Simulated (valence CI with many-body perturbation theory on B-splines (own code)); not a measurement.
Questions on Es⁶⁸⁺

Calculated by relativistic CI+MBPT: three valence electrons over a frozen Dirac-Fock core [Ar] 3d10, radial functions for each j: 9 s, 9 p, 8 d, 6 f, 3 g, 1 h, with the one-electron correlation potential Σ1 (screened to all orders), the two-electron term Σ2, the three-electron term Σ3, Breit, model QED; selected single and double excitations, second order for the rest, scaled by the run's own slope (own B-spline code, finite nucleus).

No measured spectrum was set against this ion. As an estimate, large intervals hold to a few tenths of a per cent, small ones and those within an open d or f shell to about a per cent.

Levels are named by their leading jj configuration (3d3/2^4 stands for four electrons in 3d with j = 3/2), which in mixed levels can hold well under half, so a name can repeat and another be missing.

Rates and lifetimes use the calculated energies. Strong lines usually hold to 10 to 20 %, long lifetimes can be off by a factor of two.

(1) What is the ground level?

(2) How well does LS coupling describe the low levels?

(3) What are the static dipole polarisabilities of the lowest levels?

(4) What is the ionisation energy?

(5) Name the longest-lived excited levels whose lifetime is computed, and their main decay.

Answers

(1) (4s^2 4p1/2) J=1/2, composition 100 % 4s2 4p 2P°, g = 0.650.

(2) Among the lowest 20 levels the leading LS term, summed over configurations, holds 64 % on average. For single configurations the figures are 64 % in LS and 98 % in jj coupling. Terms mix most in the J = 3/2 level at 7263.7 × 10³ cm⁻¹, where the leading one holds 32 %.

(3) (4s^2 4p1/2) J=1/2 0.00572 bohr³, of which the core gives 0.000488.

(4) 5354 eV; NIST lists 5350 ± 50 eV (theoretical).

(5) (4s^2 4p3/2) J=3/2 at 3818.3 × 10³ cm⁻¹ lives 724 ps, mostly by E1 to (4s 4p1/2^2) J=1/2.

The run behind this took 29 s of wall time on one thread of Arm Neoverse V2. The host was shared, so the time is rough.
